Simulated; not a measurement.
The same ligand exchange along the group F, Cl, Br.

Calculated with an electronic-structure code (gas phase, PBE0-D4/def2-TZVP geometries, no zero-point term in ΔE). CBS: MP2 limit from def2 TZ/QZ plus the TZ coupled-cluster correction, frozen cores. This one scheme is used for every species. Functionals use def2-TZVPP. For Br outer-core shells are correlated without core-valence functions, which leaves a few kJ/mol of doubt a bond. Scalar relativity is left out up to krypton. Each species was taken in one conformer, which may not be the lowest.

| reaction | CCSD/CBS(def2) (eV) | ωB97M-V (eV) | CCSD(T)/def2-SVP (eV) | RPA@PBE/def2-TZVPP (eV) |
| --- | --- | --- | --- | --- |
| `B[SiH2]F` + ethanol → `B[SiH2]OCC` + H–F | 0.42 | 0.44 | 0.42 | 0.42 |
| `B[SiH2]Cl` + ethanol → `B[SiH2]OCC` + HCl | 0.09 | 0.10 | 0.07 | 0.03 |
| `B[SiH2]Br` + ethanol → `B[SiH2]OCC` + HBr | 0.10 | 0.08 | 0.03 | 0.01 |

Problem. Give the CCSD(T)/CBS values in the same order. (An estimate is asked.)

Solution. The calculation gave: 0.40, 0.09, 0.10 eV.

Largest T1 diagnostic: 0.012, for `B[SiH2]F`.

Wall-clock times of runs on species here: PBE0-D4/def2-TZVP vibrational analysis (8 runs), 1.2 s to 3.8 min each. They ran on 2 to 4 threads of various AMD EPYC, Arm Neoverse and Intel Xeon processors (where recorded). Some shared hosts; development build.
